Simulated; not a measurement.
Reactions of GeH₈N₂O₂Si (`[NH2][GeH2][Si](N)(O)O`).

Calculated with an electronic-structure code (gas phase, PBE0-D4/def2-TZVP geometries, no zero-point term in ΔE). CCSD(T)/CBS adds triple-zeta CCSD(T) − MP2 to the extrapolated MP2 energy (def2 sets, frozen cores). This one scheme is used for every species. DFT in def2-TZVPP. For Ge outer-core shells are correlated without core-valence functions, which leaves a few kJ/mol of doubt a bond. Scalar relativity is left out up to krypton. Each species was taken in one conformer, which may not be the lowest.

| reaction | ωB97M-V (kJ/mol) | CCSD(T)/CBS(def2) (kJ/mol) |
| --- | --- | --- |
| `[NH2][GeH2][Si](N)(O)O` + `N[SiH2][S][GeH2][NH2]` → `[NH2][GeH2][S][GeH2][NH2]` + `N[SiH2][Si](N)(O)O` | 30 | 26 |
| `[NH2][GeH2][Si](N)(O)O` + `CN[Si](N)(F)F` → `CN([Si](N)(O)O)[Si](N)(F)F` + `[NH2][GeH3]` | -72 | -67 |
| `[NH2][GeH2][Si](N)(O)O` → `[NH2][GeH2][NH2]` + `O[Si]O` | 184 | 193 |
| `[NH2][GeH2][Si](N)(O)O` + H–F → `N[Si](O)(O)F` + `[NH2][GeH3]` | -166 | -159 |
| `[NH2][GeH2][Si](N)(O)O` + `N[SiH](O)Cl` → `[NH2][GeH2][O][SiH](N)Cl` + `N[SiH](O)O` | -63 | -62 |
| `[NH2][GeH2][Si](N)(O)O` + `CC1C=C1` → `[NH2][GeH2][SiH](N)O` + `CC1(O)C=C1` | 163 | 166 |
| `[NH2][GeH2][Si](N)(O)O` → `[NH2][GeH2][OH]` + `N[Si]O` | 210 | 219 |
| `[NH2][GeH2][Si](N)(O)O` + `[NH2][GeH2][OH]` → `[NH2][GeH2][O][GeH2][NH2]` + `N[SiH](O)O` | -62 | -62 |
| `[NH2][GeH2][Si](N)(O)O` + H–F → `[NH2][GeH2][F]` + `N[SiH](O)O` | -82 | -73 |
| `[NH2][GeH2][Si](N)(O)O` + `N=C(O)O` → `N=[C](O)[GeH2][NH2]` + `N[Si](O)(O)O` | -130 | -139 |

Largest T1 diagnostic: 0.015, for `O[Si]O`.

Wall times of runs on species here (2 to 19 atoms): PBE0-D4/def2-TZVPP single point (24 runs), 0.15 to 9.5 s each on 2 to 4 threads, plus one NVIDIA H100 GPU for 8 of the runs; PBE0-D4/def2-TZVP vibrational analysis (14 runs), 1.2 s to 2.2 min each on 2 to 4 threads. They ran on various AMD EPYC, Arm Neoverse and Intel Xeon processors (where recorded). Some hosts and some GPUs were shared, and the program was a development build.
